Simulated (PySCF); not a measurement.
**Radial density of Th(77+) (thorium, charge +77)**

TPSSh, [Ne] 3s2 3p1, 2P determinant. All numbers are calculated (PySCF 2.14, scalar relativity by spin-free X2C-1e, in an even-tempered Gaussian basis (16 s from 26 bohr⁻², ratio 2.5; 12 p from 34 bohr⁻², ratio 2.5; 4 d from 130 bohr⁻², ratio 2.7; 4 f from 190 bohr⁻², ratio 2.7)).

| r (bohr) | 4πr²ρ (e/bohr) | 4πr²(ρα − ρβ) |
| --- | --- | --- |
| 0.0167 | 103.7 | 1.9075 |
| 0.0281 | 122.0 | 3.5051 |
| 0.0472 | 145.9 | 1.6368 |
| 0.0794 | 61.66 | 1.2679 |
| 0.134 | 30.99 | 8.7367 |
| 0.225 | 5.488 | 1.9325 |
| 0.378 | 0.04632 | 0.0157 |

Densities and radii are taken from the X2C orbitals without a picture-change correction, which distorts them close to the nucleus.

Spin-orbit coupling, absent here, splits the open shell strongly.
